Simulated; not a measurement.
Reactions of C2H6BClSi, SMILES `BC1C[SiH]1Cl`.

Program: an electronic-structure code. Geometries: PBE0-D4/def2-TZVP. ΔE: electronic, gas phase. CBS: MP2 limit from def2 TZ/QZ plus the TZ coupled-cluster correction, frozen cores. This one scheme is used for every species, atoms too. Open shells (•) are unrestricted, without spin–orbit coupling. Spin–orbit coupling would lower the free atoms: a little for B, C, Cl, Si. One conformer a species, not always the lowest. Close contacts that the SMILES don't draw, and that count in the energies: Cl···B 2.09 Å in `BC(C)(C)Cl`.

```csv
reaction,CCSD(T)/CBS(def2) (kJ/mol)
`B[C@H]1C[Si@H]1Cl` → B• + 2 C• + Cl• + 6 H• + Si•,?
`B[C@H]1C[Si@H]1Cl` + `[NH2][AlH2]` → `B[NH][AlH2]` + `Cl[SiH]1CC1`,?
`B[C@H]1C[Si@H]1Cl` + `CC(C)Cl` → `BC(C)(C)Cl` + `Cl[SiH]1CC1`,37
`B[C@H]1C[Si@H]1Cl` + `C[SiH](S)Cl` → `BS[SiH](C)Cl` + `Cl[SiH]1CC1`,-40
`B[C@H]1C[Si@H]1Cl` + H₂ → `BC1C[SiH2]1` + HCl,?
`B[C@H]1C[Si@H]1Cl` + H–F → `B[C@@H]1C[Si@@H]1F` + HCl,-29
`B[C@H]1C[Si@H]1Cl` + `C=C(O)[SiH3]` → `BOC(=C)[SiH3]` + `Cl[SiH]1CC1`,-90
`B[C@H]1C[Si@H]1Cl` + `NC(=O)S` → `BNC(=O)S` + `Cl[SiH]1CC1`,-74
`B[C@H]1C[Si@H]1Cl` + `CCN[SiH3]` → `BN([SiH3])CC` + `Cl[SiH]1CC1`,-94
`B[C@H]1C[Si@H]1Cl` + H–F → `F[C@H]1C[Si@@H]1Cl` + BH₃,168
```

**Question.** Fill in the missing values. (An estimate is asked.)

**Answer.** Computed: `B[C@H]1C[Si@H]1Cl` → B• + 2 C• + Cl• + 6 H• + Si•: +4019.1 kJ/mol; `B[C@H]1C[Si@H]1Cl` + `[NH2][AlH2]` → `B[NH][AlH2]` + `Cl[SiH]1CC1`: -74.2 kJ/mol; `B[C@H]1C[Si@H]1Cl` + H₂ → `BC1C[SiH2]1` + HCl: +59.4 kJ/mol.

Largest T1 diagnostic: 0.016, for `BNC(=O)S`.

Wall times of runs on species here (2 to 15 atoms): PBE0-D4/def2-TZVP relaxation (21 runs), 0.15 s to 1.7 min each; PBE0-D4/def2-TZVP vibrational analysis (17 runs), 0.15 s to 7.2 min each. They ran on 2 to 4 threads of various AMD EPYC, Arm Neoverse and Intel Xeon processors (where recorded). Some hosts were shared, so the times are rough. The program was a development build.
